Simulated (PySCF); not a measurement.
Isomers of C5H5NS.

All values: PBE0/pcSseg-1 (PySCF) at GFN2-xTB geometries, gas phase, one conformer each.

Question: Rank by dipole moment, highest first.
A. `[CH2:1]=[CH:2][c:3]1[cH:4][n:5][s:6][cH:7]1` with C1–C2–C3–C4 0°
B. `[CH2:1]=[N:2][c:3]1[cH:4][cH:5][s:6][cH:7]1` with C1–N2–C3–C4 148°
C. `[H]/[N:1]=[CH:2]\[c:3]1[cH:4][cH:5][cH:6][s:7]1` with N1–C2–C3–C4 0°
D. `[CH2:1]=[N:2][c:3]1[cH:4][cH:5][cH:6][s:7]1` with C1–N2–C3–C4 180°
E. `[CH2:1]=[CH:2][c:3]1[cH:4][n:5][cH:6][s:7]1` with C1–C2–C3–C4 180°

Answer: C (3.09 D), A (2.35 D), E (1.52 D), B (1.18 D), D (0.90 D).

Question: Rank by the highest Hirshfeld charge on any atom, lowest value first.
A. `[CH2:1]=[N:2][c:3]1[cH:4][cH:5][cH:6][s:7]1` with C1–N2–C3–C4 180°
B. `[H]/[N:1]=[CH:2]\[c:3]1[cH:4][cH:5][cH:6][s:7]1` with N1–C2–C3–C4 0°
C. `[CH2:1]=[N:2][c:3]1[cH:4][cH:5][s:6][cH:7]1` with C1–N2–C3–C4 148°
D. `[CH2:1]=[CH:2][c:3]1[cH:4][n:5][s:6][cH:7]1` with C1–C2–C3–C4 0°

Answer: A (+0.081 e), C (+0.104 e), B (+0.123 e), D (+0.172 e).

All values together:

| SMILES | μ (D) | HOMO (eV) | LUMO (eV) | lowest IAO charge (e) | highest IAO charge (e) | lowest Hirshfeld charge (e) | highest Hirshfeld charge (e) |
| --- | --- | --- | --- | --- | --- | --- | --- |
| C=Nc1ccsc1 | 1.18 | -6.59 | -1.20 | -0.363 (C) | +0.351 (S) | -0.137 (N) | +0.104 (S) |
| C=Nc1cccs1 | 0.90 | -6.60 | -1.71 | -0.299 (C) | +0.262 (S) | -0.141 (N) | +0.081 (S) |
| C=Cc1cncs1 | 1.52 | -6.77 | -1.58 | -0.313 (C) | +0.286 (S) | -0.176 (N) | +0.111 (S) |
| [H]/N=C\c1cccs1 | 3.09 | -7.06 | -1.66 | -0.431 (N) | +0.351 (S) | -0.235 (N) | +0.123 (S) |
| C=Cc1cnsc1 | 2.35 | -6.91 | -1.17 | -0.447 (N) | +0.518 (S) | -0.197 (N) | +0.172 (S) |

Conformers: `[CH2:1]=[N:2][c:3]1[cH:4][cH:5][s:6][cH:7]1` with C1–N2–C3–C4 148°; `[CH2:1]=[N:2][c:3]1[cH:4][cH:5][cH:6][s:7]1` with C1–N2–C3–C4 180°; `[CH2:1]=[CH:2][c:3]1[cH:4][n:5][cH:6][s:7]1` with C1–C2–C3–C4 180°; `[H]/[N:1]=[CH:2]\[c:3]1[cH:4][cH:5][cH:6][s:7]1` with N1–C2–C3–C4 0°; `[CH2:1]=[CH:2][c:3]1[cH:4][n:5][s:6][cH:7]1` with C1–C2–C3–C4 0°.

Time and hardware: 5 timed runs behind this (PBE0/pcSseg-1 NMR shielding; inputs of 12 atoms) took 12 to 27 s of wall time each (median 19 s), on one thread of Intel Xeon Platinum 8488C (where recorded). Some hosts were shared, so the times are rough.
